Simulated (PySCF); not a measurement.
Quadrupole couplings in RhCp(CO)2 (SMILES [O+]#[C-]->[Rh+]1234(<-[C-]#[O+])<-[cH]5[cH]->1[cH]->2[cH-]->3[cH]->45)

Geometry:
| atom | x (Å) | y (Å) | z (Å) |
| --- | --- | --- | --- |
| Rh1 | 0.015 | -0.020 | -0.828 |
| C2 | 1.182 | 0.093 | 1.065 |
| C3 | 0.426 | -1.125 | 1.149 |
| C4 | -0.936 | -0.771 | 1.105 |
| C5 | -1.028 | 0.671 | 1.060 |
| C6 | 0.279 | 1.204 | 1.097 |
| H7 | 2.269 | 0.162 | 1.081 |
| H8 | 0.837 | -2.132 | 1.195 |
| H9 | -1.782 | -1.457 | 1.123 |
| H10 | -1.954 | 1.244 | 1.046 |
| H11 | 0.552 | 2.257 | 1.095 |
| C12 | 1.330 | -0.046 | -2.123 |
| O13 | 2.153 | -0.057 | -2.921 |
| C14 | -1.283 | -0.043 | -2.146 |
| O15 | -2.094 | -0.055 | -2.955 |

Level of theory for the field gradients with picture change: PBE0/pcSseg-1 (x2c-TZVPall-2c with s functions decontracted on Rh), two-component X2C with spin–orbit coupling (screened-nuclear two-electron part), no solvent, finite nuclei, structure from PBE0-D3(BJ)/def2-SVP (PySCF 2.14.0).

Quadrupole moments (barn): 17O -0.02558.

Q: Give Vzz, the asymmetry η and eQq/h.

A: 
```
nucleus    atoms  Vzz (au)     η  eQq/h (MHz)
    17O  O13/O15     0.271  0.03        -1.63
```

Q: What do the heavy atoms' gradients become without picture change?

A: 
| atoms | with picture change | without |
| --- | --- | --- |
| Rh1 | -1.957 | -1.749 |

Vzz in au. Without picture change the untransformed operator acts on decoupled orbitals, whose amplitude near the nucleus is too large, though p and d parts of opposite sign can make the total fall.

The PySCF run behind this (15 atoms in its input) took 4.7 min of wall time on one thread of Intel Xeon 6975P-C, with a peak memory of 1.9 GiB. The host was shared with other jobs.
